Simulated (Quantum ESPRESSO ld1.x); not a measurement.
Values are calculated unless marked as measured or tabulated.
Fm73+, configuration [Ar] 3d9 (the NIST ground configuration).

Code: ld1.x of Quantum ESPRESSO 7.5. Model: Dirac Kohn-Sham, PBEsol, spin-unpolarised, spherical densities, point nucleus; open shells are shared between the two j in proportion to 2j + 1.

Energy parts (eV):
part                    energy
total                  -804193
kinetic                1076166
electron-nucleus      -1977348
Hartree                 106461
exchange-correlation     -9471

Orbitals (lengths in bohr, moments of r in powers of bohr; r(90%) holds 90 % of the orbital's charge):
| orbital | occ. | eigenvalue (eV) | r(90%) | <r> | <1/r> | small-component weight |
|---|---|---|---|---|---|---|
| 1s1/2 | 2 | -147859 | 0.0224 | 0.01196 | 145.0 | 1.56e-01 |
| 2s1/2 | 2 | -32694.9 | 0.0785 | 0.04922 | 37.47 | 3.76e-02 |
| 2p1/2 | 2 | -31802.1 | 0.0674 | 0.03936 | 37.26 | 3.77e-02 |
| 2p3/2 | 4 | -25905.7 | 0.0824 | 0.05066 | 25.21 | 3.07e-02 |
| 3s1/2 | 2 | -11977.0 | 0.186 | 0.1262 | 13.81 | 1.37e-02 |
| 3p1/2 | 2 | -11595.6 | 0.178 | 0.1177 | 13.66 | 1.36e-02 |
| 3p3/2 | 4 | -10125.9 | 0.203 | 0.1363 | 10.45 | 1.16e-02 |
| 3d3/2 | 3.6 | -9585.49 | 0.180 | 0.1164 | 10.31 | 1.14e-02 |
| 3d5/2 | 5.4 | -9295.62 | 0.186 | 0.1217 | 9.729 | 1.10e-02 |
| 4s1/2 | 0 | -6051.71 | 0.351 | 0.2471 | 6.754 | 6.54e-03 |
| 4p1/2 | 0 | -5885.08 | 0.346 | 0.2410 | 6.665 | 6.46e-03 |
| 4p3/2 | 0 | -5346.69 | 0.380 | 0.2665 | 5.499 | 5.81e-03 |

The highest occupied level is 3d5/2 at -9295.6 eV. Summed over all electrons, <r^2> = 0.3278 bohr^2, which gives a Langevin (diamagnetic) susceptibility term of -0.26 x 10^-6 cm^3/mol.

The calculation behind this took 0.6 s of wall time on one thread (processor not recorded).
